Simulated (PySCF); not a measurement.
These compounds are isomers of formula C₄H₁₀NPSi.

A. SMILES C=CC(=C)[Si@@H](N)P
B. `C=CC/C=N/[SiH2]P`
C. SMILES P[SiH2]/N=C/C1CC1

Spectrum 1. $^{1}$H NMR (400 MHz, computed): δ 8.72 (m, 1H), 6.24 (m, 1H), 5.59 (m, 1H), 5.55 (m, 2H), 5.31 (m, 1H), 3.12 (m, 2H), 1.19 (m, 2H). $^{13}$C{$^{1}$H} NMR (computed): δ 182.4 (CH), 141.5 (CH), 124.5 (CH2), 50.4 (CH2).

Spectrum 2. $^{1}$H NMR (400 MHz, computed): δ 6.78 (m, 1H), 6.10 (m, 1H), 5.85 (m, 1H), 5.81 (m, 1H), 5.50 (m, 1H), 5.50 (m, 1H), 1.11 (m, 2H), 0.56 (br s, 2H). $^{13}$C{$^{1}$H} NMR (computed): δ 153.9 (C), 150.2 (CH), 139.9 (CH2), 122.8 (CH2).

Spectrum 3. $^{1}$H NMR (400 MHz, computed): δ 7.72 (m, 1H), 5.50 (m, 2H), 1.77 (m, 1H), 1.12 (m, 2H), 0.98 (m, 2H), 0.74 (m, 2H). $^{13}$C{$^{1}$H} NMR (computed): δ 185.2 (CH), 26.8 (CH), 8.6 (CH2).

- shielding tensors at PBE0/pcSseg-1 (GIAO)
- geometry from GFN2-xTB
- code: PySCF
- isolated molecule, non-relativistic Hamiltonian, one computed conformer, equivalent nuclei averaged

Referencing at the same level of theory: $^{1}$H and $^{13}$C vs TMS. Splittings of carbon signals by F and P are missing where no couplings were computed. Where no couplings were computed, multiplicities follow the n + 1 count of equivalent neighbours, and m marks all less simple cases (inequivalent or close neighbours, rings, F or P nearby). Shifts are as computed. Against solution values, carbons near 30 ppm lie about +3 ppm off and those near 130 ppm about +5 ppm. Of 1309 compounds with measured shifts, 239 miss one by over three times the rms of a fit or turn the order of signals round; such compounds aren't used in these exercises. OH and NH positions are gas-phase values without hydrogen bonding to other molecules.

Task: Match each spectrum to its structure.

Result: 1–B, 2–A, 3–C.

- Spectrum 1 (B): 4 $^{13}$C signals; δC 141.5 is an alkene CH; δC 124.5 is a terminal =CH2 carbon.
- Spectrum 2 (A): 4 $^{13}$C signals; δC 153.9 is a fully substituted alkene carbon; δC 150.2 is an alkene CH.
- Spectrum 3 (C): 3 $^{13}$C signals; δC 26.8 is a three-membered-ring carbon; δC 8.6 is a three-membered-ring carbon.

Run times: 3 timed runs behind this (PBE0/pcSseg-1 NMR shielding; inputs of 17 atoms) took 34 to 53 s of wall time each, on one thread of Arm Neoverse N1 or Arm Neoverse V1. The hosts were shared with other jobs, which can slow a run.
